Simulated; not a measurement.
Gas-phase electronic energies from the program, PBE0-D4/def2-TZVP geometries. CBS: MP2 limit from def2 TZ/QZ plus the TZ coupled-cluster correction, frozen cores. This one scheme is used for every species. DFT in def2-TZVPP. Each species was taken in one conformer, which may not be the lowest.

`B[CH2][Al]([OH])[Cl]` + H₂O → `[OH][Al]([OH])[Cl]` + `BC`  (formal hydrolysis of the Al–C bond)

CCSD(T)/CBS gives -88.4 kJ/mol.

Q: Another level gave -81.6 kJ/mol. Which?
A. r2SCANh-D4/def2-TZVPP
B. PBE/def2-TZVPP
C. SCS-MP2/def2-TZVPP
D. HF/def2-TZVPP

A: B. PBE -81.6, SCS-MP2/def2-TZVPP -97.5, r2SCANh-D4 -91.3, HF/def2-TZVPP -118.0 kJ/mol.

Largest T1 diagnostic among the species: 0.011.

In def2-TZVPP, CCSD(T) changes the Hartree–Fock value by +27.5 kJ/mol (the triples alone add +4.9 kJ/mol) and MP2 changes it by +26.8 kJ/mol. From BLYP to BHLYP (50 % exact exchange), in def2-TZVPP and without D4, ΔE moves by −8.0 kJ/mol. The D4 term adds +5.8 kJ/mol with B3LYP and +3.5 kJ/mol with PBE0; it sums over pairs of atoms, weighted by their polarisabilities, and B3LYP, whose exchange is more repulsive, gets the larger term.

CCSD(T)/CBS has its own doubt, a few kJ/mol and more with outer-core shells, so smaller differences from it don't rank the levels.

B3LYP here is the variant with VWN-RPA as its local correlation; programs differ in this.

Wall-clock times of runs on species here (3 to 10 atoms): PBE0-D4/def2-TZVPP single point (4 runs), 0.2 to 2.7 s each; PBE0-D4/def2-TZVP vibrational analysis (4 runs), 0.8 s to 1.7 min each. They ran on 2 to 4 threads of AMD EPYC 7B13 (where recorded). Some hosts were shared, so the times are rough. The program was a development build.
